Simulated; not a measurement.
Values are calculated unless marked as measured or tabulated.
Coulomb parameter of the 6d shell of the dubnium ion Db+ in the model configuration [Rn] 5f14 6d3 7s1, as a second difference U = [E(n + 0.5) + E(n - 0.5) - 2 E(n)] / (0.5)^2 with all orbitals relaxed. "Bare": the charge of the atom changes with n. "Screened": the 7s shell takes up the change at fixed total charge, which measures U(6d,6d) + U(7s,7s) - 2 U(6d,7s). Code: a radial shooting solver on a logarithmic mesh with Libxc functionals. Model: scalar-relativistic Kohn-Sham, LDA (Slater exchange, Perdew-Wang correlation), spin-unpolarised, spherical densities, point nucleus.

case	configuration	E - E(n) (eV)
start	[Rn] 5f14 6d3 7s1	0.000
bare +0.5	[Rn] 5f14 6d3.5 7s1	-4.026
bare -0.5	[Rn] 5f14 6d2.5 7s1	6.084
screened +0.5	[Rn] 5f14 6d3.5 7s0.5	1.575
screened -0.5	[Rn] 5f14 6d2.5 7s1.5	-1.506

U(bare) = 8.234 eV, U(screened by 7s) = 0.275 eV, against the Slater integral F0(6d,6d) = 10.554 eV with frozen orbitals.

Run times: 5 timed runs behind this took 0.19 to 0.2 s of wall time each (median 0.19 s), on one thread (processor not recorded).
